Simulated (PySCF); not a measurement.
Isomers of C3H10O3SSi, mass 154.012 u with the commonest isotopes. Computed with PBE0/pcSseg-1 in PySCF (dipole) on a GFN2-xTB geometry, gas phase. One conformer each, none proved a minimum here; rigid rotors.

**Question.** Order these by radius of gyration √(Σ m r²/M), largest first.
A. `[CH3:1][SiH2:2][O:3][CH2:4][S:5]([CH3:6])(=[O:7])=[O:8]` with C1–Si2–O3–C4 -166°, Si2–O3–C4–S5 -41°, O3–C4–S5–C6 -66°
B. `[CH3:1][O:2][Si@@H:3]([OH:4])[O:5][CH2:6][CH2:7][SH:8]` with C1–O2–Si3–O4 54°, O2–Si3–O4–H 159°, O2–Si3–O5–C6 54°, Si3–O5–C6–C7 175°, O5–C6–C7–S8 -65°
C. `[CH3:1][O:2][Si:3]([OH:4])([O:5][CH3:6])[S:7][CH3:8]` with C1–O2–Si3–O4 -73°, O2–Si3–O4–H -91°, O2–Si3–O5–C6 -50°, O2–Si3–S7–C8 -175°

**Answer.** B (2.514 Å), A (2.087 Å), C (2.026 Å).

**Question.** Order these by out-of-plane moment Σ m c² = (Ia + Ib − Ic)/2, smallest first.
A. `[CH3:1][O:2][Si:3]([OH:4])([O:5][CH3:6])[S:7][CH3:8]` with C1–O2–Si3–O4 -73°, O2–Si3–O4–H -91°, O2–Si3–O5–C6 -50°, O2–Si3–S7–C8 -175°
B. `[CH3:1][SiH2:2][O:3][CH2:4][S:5]([CH3:6])(=[O:7])=[O:8]` with C1–Si2–O3–C4 -166°, Si2–O3–C4–S5 -41°, O3–C4–S5–C6 -66°
C. `[CH3:1][O:2][Si@@H:3]([OH:4])[O:5][CH2:6][CH2:7][SH:8]` with C1–O2–Si3–O4 54°, O2–Si3–O4–H 159°, O2–Si3–O5–C6 54°, Si3–O5–C6–C7 175°, O5–C6–C7–S8 -65°

**Answer.** C (22.01 u·Å²), B (70.57 u·Å²), A (110.18 u·Å²).

**Question.** Order these by dipole moment, smallest first.
A. `[CH3:1][SiH2:2][O:3][CH2:4][S:5]([CH3:6])(=[O:7])=[O:8]` with C1–Si2–O3–C4 -166°, Si2–O3–C4–S5 -41°, O3–C4–S5–C6 -66°
B. `[CH3:1][O:2][Si@@H:3]([OH:4])[O:5][CH2:6][CH2:7][SH:8]` with C1–O2–Si3–O4 54°, O2–Si3–O4–H 159°, O2–Si3–O5–C6 54°, Si3–O5–C6–C7 175°, O5–C6–C7–S8 -65°
C. `[CH3:1][O:2][Si:3]([OH:4])([O:5][CH3:6])[S:7][CH3:8]` with C1–O2–Si3–O4 -73°, O2–Si3–O4–H -91°, O2–Si3–O5–C6 -50°, O2–Si3–S7–C8 -175°

**Answer.** C (1.17 D), B (1.82 D), A (3.26 D).

```csv
SMILES,point group,Ia (u·Å²),Ib (u·Å²),Ic (u·Å²),κ,μa (D),μb (D),μc (D)
CO[Si](O)(OC)SC,C1,332.59,409.73,521.96,-0.04,0.60,0.91,0.41
C[SiH2]OCS(C)(=O)=O,C1,153.48,588.17,600.50,-0.99,0.93,1.67,2.64
CO[Si@@H](O)OCCS,C1,147.76,847.79,951.52,-0.96,1.75,0.48,0.05
```

Cost: 3 timed runs behind this (PBE0/pcSseg-1 NMR shielding; inputs of 18 atoms) needed 46 to 78 s of wall time each, on one thread of Arm Neoverse N1 or Arm Neoverse V1. The hosts were shared with other jobs, which can slow a run.
